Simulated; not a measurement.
Po X, 75 electrons, occupied as [Xe] 4f14 5d7. Method: Dirac Kohn-Sham, LDA (Slater exchange, Perdew-Wang correlation), spin-unpolarised, spherical densities, finite nucleus; open shells fill j = l - 1/2 first; Fermi nuclear charge, rms radius 5.5628 fm; computed with a radial shooting solver on a logarithmic mesh with Libxc functionals.

Radial electron density D(r) = 4 pi r^2 rho(r):

r (bohr)   D(r) (e/bohr)
0.000784           10.06
0.0009054          12.40
0.001037           15.05
0.001188           18.21
0.001362           21.95
0.00156            26.33
0.001802           31.76
0.002064           37.69
0.002365           44.44
0.002709           52.00
0.003104           60.34
0.003556           69.35
0.004107           79.40
0.004705           89.08
0.00539            98.54
0.006176           107.3
0.007075           114.8
0.008171           120.7
0.009362           123.9
0.01073            124.6
0.01229            122.8
0.01408            119.1
0.01626            114.4
0.01863            111.0
0.02134            110.2
0.02445            113.5
0.02801            121.5
0.03235            133.7
0.03706            146.2
0.04246            155.7
0.04865            158.7
0.05574            153.8
0.06386            143.0
0.07375            131.1
0.08449            126.1
0.0968             130.4
0.1109             141.1
0.1271             149.7
0.1467             146.6
0.1681             129.7
0.1926             106.7
0.2207             90.12
0.2528             87.66
0.292              96.22
0.3345             102.4
0.3832             96.70
0.4391             79.29
0.503              58.08
0.5809             40.69
0.6656             31.94
0.7625             27.89
0.8736             24.49
1.001              19.64
1.147              13.75
1.324              7.953
1.517              3.987
1.738              1.659
1.991             0.5596
2.282             0.1483
2.635            0.02681
3.019           0.003816
3.459          0.0003730

D(r) has 4 maxima, at r = 0.0104, 0.0479, 0.133, 0.337 bohr, and minima at 0.0205, 0.0852, 0.241 bohr, inside which lie 2.03, 11.03, 30.10 electrons.

The run behind this took 0.13 s of wall time on one thread (processor not recorded).
